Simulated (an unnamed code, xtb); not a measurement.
One start relaxed at several levels (xtb for GFN2-xTB, else the unnamed code in def2-TZVP; the unnamed code runs restricted): Ge3Se, start arrangement: rhombus, atoms in the order Se-Ge-Ge-Ge.

```xyz
4

Se    -1.1773     0.2136     0.3247
Ge    -0.1139     1.5871    -1.4568
Ge     1.1773    -0.2136    -0.3247
Ge     0.1139    -1.5871     1.4568
```
Charge 0, spin multiplicity 1.

The start has about C2v symmetry, which a relaxation tends to keep; saddle points are then followed down their imaginary modes, and whether a run stops on one can hang on numerical noise. Bonds are judged by distance (1.2 times the sum of covalent radii, 1.32 for bridging hydrogen, 1.5 where pieces are held stiffly; atoms across a flat four-ring of two O, N, S or halogen bridges, and doubly bridged s-block atoms, are not joined).

| level | first stationary point | lowering from it (kcal/mol) | final structure | point group | Ge–Ge bonds (Å) | Ge–Se bonds (Å) | lowest mode (cm⁻¹) | rough cost (core-s, shared machine) |
|---|---|---|---|---|---|---|---|---|
| GFN2-xTB | saddle of order 2, 103i, 85i cm⁻¹ | 21.1 | network as at the start; three-dimensional, 5 bonds (2 Ge with 2 neighbours, 1 Ge with 3 neighbours, 1 Se with 3 neighbours) [Ge]1=[Ge]2[Ge]=[Se@]12 | Cs | 2.410 | 2.386 to 2.712 | 98 | - |
| PBE0-D3(BJ) | saddle of order 2, 178i, 130i cm⁻¹ | 32.2 | network as at the start; three-dimensional, 5 bonds (2 Ge with 2 neighbours, 1 Ge with 3 neighbours, 1 Se with 3 neighbours) [Ge]1=[Ge]2[Ge]=[Se@@]12 | Cs | 2.445 | 2.416 to 2.737 | 113 | 1000 |

The multiplicity was held at 1; other spin states were not compared, and one may lie lower.
